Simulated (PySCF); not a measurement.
# How exact exchange moves a shielding

Molecule: SMILES [PH2][GeH]1[CH2]C[CH2]1, C$_{3}$H$_{9}$GeP.

Numbering as in the mapped SMILES `[PH2:1][GeH:2]1[CH2:3][CH2:4][CH2:5]1`; H(Xn) means a hydrogen on atom n. Ha(C3), Ha(C4), Ha(C5) are cis to P1 on the ring; Hb(C3), Hb(C4), Hb(C5) are trans to P1 on the ring.

GIAO shieldings (ppm, equivalent atoms averaged) in PySCF on the PBE0-D3(BJ)/def2-SVP geometry, basis pcSseg-1, gas phase, non-relativistic:

```tsv
functional	exact exchange (%)	σ(Ge2)	σ(C3/C5)
BLYP	0	1256.3	147.3
BP86	0	1277.8	152.9
PBE	0	1287.6	153.7
B3LYP	20	1312.3	153.9
PBE0	25	1355.1	161.2
BHandHLYP	50	1393.4	162.2
HF	100	1523.5	174.5
```

(1) Fit each shielding as a line in the percentage of exact exchange.

(2) What does the line predict for mPW1PW91 (25 %), and what does the run give?

Results:

(1) σ(Ge2) = 1274.5 + 2.49 x (rms 12.1 ppm); σ(C3/C5) = 151.5 + 0.23 x (rms 2.5 ppm). The functionals also differ in their semilocal parts, which the line can't hold; Hartree–Fock has no correlation at all.

(2) σ(Ge2): 1336.8 predicted, 1347.8 computed; σ(C3/C5): 157.2 predicted, 160.1 computed ppm.

Time and hardware: 8 timed runs behind this (inputs of 14 atoms) took 16 to 26 s of wall time each (median 23 s), on one thread of Arm Neoverse V1 or Arm Neoverse V2. For example: HF/pcSseg-1 NMR shielding, 16 s; PBE0/pcSseg-1 NMR shielding, 26 s. Each time covers all that its run computed. The hosts were shared, so the times are rough.
